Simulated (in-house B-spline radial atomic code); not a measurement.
## Solving the quasi-particle equation for 7s up of Ts VII (Ts6+)

Configuration [Rn] 5f14 6d10 7s1, highest spin, start r2SCAN; correlation leaves out the 14 deepest shells, empty levels kept to 294 hartree. Computed with a B-spline radial code for spherical atoms: all electrons, scalar-relativistic (spin-free one-electron X2C), finite nucleus, each spin shell either full or empty, empty states to l = 9 with an (l + 1/2)⁻⁴ tail; G0W0 by contour deformation at full frequency.

The configuration is carried over from the isoelectronic series.

At the mean-field level ε = -84.912 eV the matrix elements are Σx = -27.825 eV, v_xc = -23.4 eV and Σc(ε) = -2.042 eV, and the slope of the correlation self-energy is dΣc/dω = -0.0348. The quasi-particle energy solves E = ε + Σx − v_xc + Σc(E).

**Question.** What does the linearised equation give?

**Answer.** Z = 1/(1 − dΣc/dω) = 1/1.0348 = 0.9664. The first-order shift is Σx − v_xc + Σc(ε) = -27.825 − (-23.4) + (-2.042) = -6.467 eV, so E ≈ ε + Z × shift = -84.912 + 0.9664 × (-6.467) = -91.162 eV.

**Question.** How does that compare with the full solution and with static screening?

**Answer.** Solving the equation at full frequency dependence gives E = -91.150 eV, where Σc = -1.813 eV and the weight is 0.962; the linearised value is off by 12 meV. Leaving Z out would give -91.379 eV. Static COHSEX puts -4.151 eV in place of Σc and gives -93.488 eV, 2.34 eV deeper.

Time and hardware: the calculation behind this took 3.2 s on one thread of Arm Neoverse N1. The host was shared, so the time is rough.
